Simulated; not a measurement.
The numbers below are computed, except where a source is named.
Problem. All-electron atom: Lr XVII in [Hg] 5f7. Level of theory: Dirac Kohn-Sham, revPBE, spin-unpolarised, spherical densities, finite nucleus; open shells fill j = l - 1/2 first; Fermi nuclear charge, rms radius 5.95 fm (estimated from 0.836 A^(1/3) + 0.57 fm) (a radial shooting solver on a logarithmic mesh with Libxc functionals). Some entries of the table are withheld. Estimate them.

| orbital | occ. | eigenvalue (eV) | r(max) (bohr) | <r^2> (bohr^2) |
|---|---|---|---|---|
| 1s1/2 | 2 | -153582.6 | 0.006496 | 0.0001871 |
| 2s1/2 | 2 | -30266.60 | 0.04045 | 0.002700 |
| 2p1/2 | 2 | -29367.72 | 0.02771 | 0.001800 |
| 2p3/2 | 4 | -22537.87 | 0.03820 | 0.002953 |
| 3s1/2 | 2 | -8145.874 | 0.1151 | 0.01759 |
| 3p1/2 | 2 | -7721.110 | 0.1056 | 0.01557 |
| 3p3/2 | 4 | -6101.505 | 0.1261 | 0.02156 |
| 3d3/2 | 4 | -5435.176 | 0.09607 | (1) |
| 3d5/2 | 6 | -5131.632 | 0.1013 | (2) |
| 4s1/2 | 2 | -2440.939 | 0.2549 | 0.07972 |
| 4p1/2 | 2 | -2240.215 | 0.2497 | (3) |
| 4p3/2 | 4 | -1793.833 | 0.2880 | (4) |
| 4d3/2 | 4 | -1478.429 | 0.2743 | 0.09970 |
| 4d5/2 | 6 | -1400.545 | 0.2847 | 0.1071 |
| 4f5/2 | 6 | -985.4499 | 0.2360 | 0.09508 |
| 4f7/2 | 8 | -963.3778 | 0.2405 | 0.09844 |
| 5s1/2 | 2 | -811.6200 | 0.5141 | 0.3166 |
| 5p1/2 | 2 | -726.2440 | 0.5224 | 0.3331 |
| 5p3/2 | 4 | -604.4652 | 0.5956 | 0.4326 |
| 5d3/2 | 4 | -477.7568 | 0.6227 | 0.4956 |
| 5d5/2 | 6 | -458.9563 | 0.6440 | 0.5295 |
| 6s1/2 | 2 | -346.9758 | 0.9985 | 1.161 |
| 5f5/2 | 6 | -310.0548 | 0.7079 | 0.7089 |
| 5f7/2 | 1 | -306.0796 | 0.7188 | 0.7293 |

Solution. 
(1) 3d3/2 <r^2> (bohr^2): 0.01594
(2) 3d5/2 <r^2> (bohr^2): 0.01750
(3) 4p1/2 <r^2> (bohr^2): 0.07822
(4) 4p3/2 <r^2> (bohr^2): 0.1032

Cost: the run behind this took 0.16 s of wall time on one thread of Arm Neoverse V2. The host was shared, so the time is rough.
